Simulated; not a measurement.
The numbers below are computed, except where a source is named.
Md45+, configuration [Kr] 4d10 4f10. Level of theory: Dirac Kohn-Sham, PBE, spin-unpolarised, spherical densities, finite nucleus; open shells fill j = l - 1/2 first; Fermi nuclear charge, rms radius 5.89 fm (estimated from 0.836 A^(1/3) + 0.57 fm) (a radial shooting solver on a logarithmic mesh with Libxc functionals).

Normalised radial functions P(r) = r R(r) (large component), r in bohr:

r	4p1/2	4p3/2	4f7/2
0.001071	0.1000	0.0104	0.0000
0.00156	0.1380	0.0205	0.0000
0.00229	0.1939	0.0403	0.0000
0.003362	0.2753	0.0777	0.0000
0.004936	0.3925	0.1460	0.0000
0.007247	0.5535	0.2635	0.0002
0.01056	0.7468	0.4428	0.0008
0.0155	0.9305	0.6847	0.0031
0.02275	0.9658	0.9053	0.0120
0.0334	0.6289	0.8900	0.0426
0.04904	-0.2215	0.3469	0.1370
0.072	-1.1966	-0.6969	0.3831
0.1049	-1.1787	-1.3207	0.8721
0.154	0.4860	-0.3107	1.5700
0.226	2.1598	1.6550	2.0198
0.3318	1.7856	2.0205	1.6642
0.4872	0.5283	0.8113	0.7442
0.7096	0.0482	0.1034	0.1430
1.042	0.0007	0.0025	0.0070
1.529	0.0000	0.0000	0.0000

4p1/2: eigenvalue -3471.3 eV, 2 radial nodes at r = 0.0451, 0.141 bohr, <r> = 0.264 bohr, 90 % of the charge inside 0.381 bohr. 4p3/2: eigenvalue -3043.6 eV, 2 radial nodes at r = 0.0564, 0.164 bohr, <r> = 0.299 bohr, 90 % of the charge inside 0.429 bohr. 4f7/2: eigenvalue -2264.6 eV, 0 radial nodes, <r> = 0.278 bohr, 90 % of the charge inside 0.418 bohr.

The run behind this took 0.11 s on one thread (processor not recorded).
